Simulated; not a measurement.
Species: the seaborgium ion Sg13+. Configuration: [Rn] 5f7.

All-electron calculation, scalar-relativistic Kohn-Sham, PBE, spin-polarised, spherical densities, finite nucleus; open shells are filled with parallel spins first (spin-orbit coupling, left out, can overturn this in heavy ions); Fermi nuclear charge, rms radius 5.97 fm (estimated from 0.836 A^(1/3) + 0.57 fm). Program: a radial shooting solver on a logarithmic mesh with Libxc functionals.

Energy parts (hartree):
part                        energy
total                  -40401.1867
kinetic                 51200.9568
electron-nucleus      -104747.3617
Hartree                 13748.5517
exchange-correlation     -603.3335

Orbitals (lengths in bohr, moments of r in powers of bohr; <r^-3> diverges for s and p1/2; r(90%) holds 90 % of the orbital's charge):
orbital  occ.  eigenvalue (hartree)      <r^2>  r(90%)  <r^-3>
1s down     1             -6099.018  0.0001702  0.0205       -
1s up       1             -6099.018  0.0001702  0.0205       -
2s up       1             -1216.779   0.002493  0.0718       -
2s down     1             -1216.777   0.002493  0.0718       -
2p up       3             -950.6272   0.002455  0.0734   89200
2p down     3             -950.6241   0.002455  0.0734   89210
3s up       1             -328.0904    0.01609   0.174       -
3s down     1             -328.0237    0.01609   0.174       -
3p up       3             -256.4189    0.01853   0.189   22920
3p down     3             -256.3458    0.01853   0.189   22930
3d up       5             -207.6051    0.01569   0.179    2178
3d down     5             -207.5463    0.01569   0.179    2179
4s up       1             -97.54042    0.07218   0.361       -
4s down     1             -97.49887    0.07219   0.361       -
4p up       3             -74.25390    0.08858   0.402    6497
4p down     3             -74.21999    0.08855   0.402    6494
4d up       5             -55.64720    0.09546   0.424   577.9
4d down     5             -55.60807    0.09537   0.424   577.8
4f up       7             -37.62584    0.08772   0.420   135.2
4f down     7             -37.56249    0.08762   0.420   135.2
5s up       1             -30.85328     0.2826   0.706       -
5s down     1             -30.66509     0.2813   0.705       -
5p up       3             -23.14573     0.3662   0.807    1814
5p down     3             -22.91535     0.3650   0.806    1827
5d up       5             -16.41460     0.4638   0.919   144.1
5d down     5             -16.16775     0.4638   0.920   144.8
6s up       1             -11.60334      1.062    1.36       -
6s down     1             -11.43667      1.077    1.37       -
5f up       7             -10.03457     0.6432    1.11   25.61
5f down     0              -9.79625     0.6516    1.12   25.47
6p up       3              -9.15839      1.434    1.58   484.9
6p down     3              -9.04435      1.457    1.60   470.2
6d up       0              -6.90852      1.997    1.88   35.75
6d down     0              -6.83648      2.032    1.89   34.74
7s up       0              -5.93164      3.361    2.39       -
7s down     0              -5.88642      3.403    2.41       -

The highest occupied level is 6p down at -246.11 eV. The configuration is held as typed, so some empty levels lie below it. The spin density at the nucleus is -53.0 e/bohr^3 (1s 0.2, 2s -14.7, 3s -100.6, 4s 91.0, 5s -260.0, 6s 231.0). The density falls to 0.001 e/bohr^3 at r = 2.35 bohr.

Run time: the calculation behind this took 0.35 s of wall time on one thread (processor not recorded).
